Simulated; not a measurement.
Polarisabilities and homonuclear dispersion coefficients (atomic units). Code: a radial shooting solver on a logarithmic mesh with Libxc functionals. Model: scalar-relativistic Kohn-Sham, LDA (Slater exchange, Perdew-Wang correlation), spin-unpolarised, spherical densities, finite nucleus; Fermi nuclear charge, rms radius of each element as measured or else 0.836 A^(1/3) + 0.57 fm. Response by self-consistent Sternheimer equations with the Hartree and adiabatic LDA kernel, the relativistic mass of each level held fixed and spin-orbit coupling left out. For heavy and open-shell atoms this level of theory can miss by tens of per cent. "Uncoupled" leaves out the induced potential. Quadrupole and octupole values are given only where no p, d or f shell is open.

species	configuration	alpha1 (bohr^3)	alpha1, uncoupled	alpha2 (bohr^5)	alpha3 (bohr^7)	C6	C8	recommended alpha1
Md+	[Rn] 5f13 7s1	42.96	71.42	-	-	360.0	-	-
I+	[Kr] 4d10 5s2 5p4	20.49	33.75	-	-	177.5	-	-
Cs	[Xe] 6s1	352.6	452.6	12260	454900	5731	1046000	400.9 +/- 0.7
Os	[Xe] 4f14 5d6 6s2	49.90	104.2	-	-	564.3	-	57 +/- 3
Au	[Xe] 4f14 5d10 6s1	34.13	64.70	348.7	4659	316.8	12550	36 +/- 3
O+	[He] 2s2 2p3	2.624	3.512	-	-	5.344	-	-
Rb	[Kr] 5s1	280.4	351.7	7759	282300	3887	601000	319.8 +/- 0.3

Recommended values: Schwerdtfeger and Nagle, table of static dipole polarisabilities (2023 update), measured or computed.

Beside tabulated values, note that spin-unpolarised runs miss the spin-polarisation part of the exchange energy of open shells.

Time and hardware: 7 timed runs behind this needed 0.17 to 1.4 s of wall time each (median 0.79 s), on one thread (processor not recorded).
